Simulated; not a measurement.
Results at the PBE0-D4/def2-TZVP geometry: LUMO energy (B3LYP/def2-TZVPP) 0.33 eV; HOMO energy (B3LYP/def2-TZVPP) -6.38 eV; HOMO energy (PBE0/def2-TZVPP) -6.58 eV.

Each molecule was computed in one conformer, which needn't be the lowest.

Q: Which molecule gave them?
A. `[F][AlH][SiH2]Cl`
B. `CC(N)[SiH2]N`
C. `C=CC(F)(F)Cl`
D. `F[CH]1[SiH2][GeH2]1`

A: B. The others give `C=CC(F)(F)Cl`: -1.20, -8.27, -8.52; `F[CH]1[SiH2][GeH2]1`: -0.80, -6.70, -6.89; `[F][AlH][SiH2]Cl`: -2.20, -7.66, -7.85.

B3LYP here is the variant with VWN-RPA as its local correlation; programs differ in this.

Wall-clock times of runs on species here: PBE0-D4/def2-TZVP vibrational analysis (2 runs), 58 s to 2.2 min each. They ran on 2 to 4 threads of Arm Neoverse V1 or Intel Xeon 6975P-C. Shared hosts; development build.
